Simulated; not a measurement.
The structure below was handed to an optimiser as a first guess. [NbO2Cl2]−, start shape: square planar, trans Cl/O, Cl/O.

```xyz
5

Nb     0.1246     0.1246     0.0000
O      2.3109     0.1246     0.0000
O      0.1246     2.3109     0.0000
Cl    -2.6848     0.1246     0.0000
Cl     0.1246    -2.6848     0.0000
```
Charge -1, spin multiplicity 1.

Problem. What does the optimisation end at, by PBE0-D3(BJ)/def2-TZVPD with def2 ECPs, restricted as run?

Solution. After 8 energy evaluations the energy has fallen by 148.0 kcal/mol and the intended bonds are there, in a shape that is four-coordinate with largest angles of 170° and 170°, trans Cl/O, Cl/O. The end point (C2v): first-order saddle, 179i cm⁻¹. The lowest imaginary mode moves mainly O2, O3. The symmetry of the start probably held the run here.
Followed downhill from there, the structure relaxes by a further 62.2 kcal/mol and now the bonds are those of the previous point, in a shape that is tetrahedral (now against before: Cl–Nb 2.39 against 2.55 Å; sorted bond angles differing by up to 60°). The end point (C2v): minimum.

Final geometry:
```xyz
5

Nb     0.0964     0.0964     0.0000
O      1.3499     0.2932    -1.1718
O      0.2932     1.3499     1.1718
Cl    -2.0394     0.2997    -1.0547
Cl     0.2997    -2.0394     1.0547
```

Bonds are judged by distance (1.2 times the sum of covalent radii, 1.32 for bridging hydrogen, 1.5 where pieces are held stiffly; atoms across a flat four-ring of two O, N, S or halogen bridges, and doubly bridged s-block atoms, are not joined).
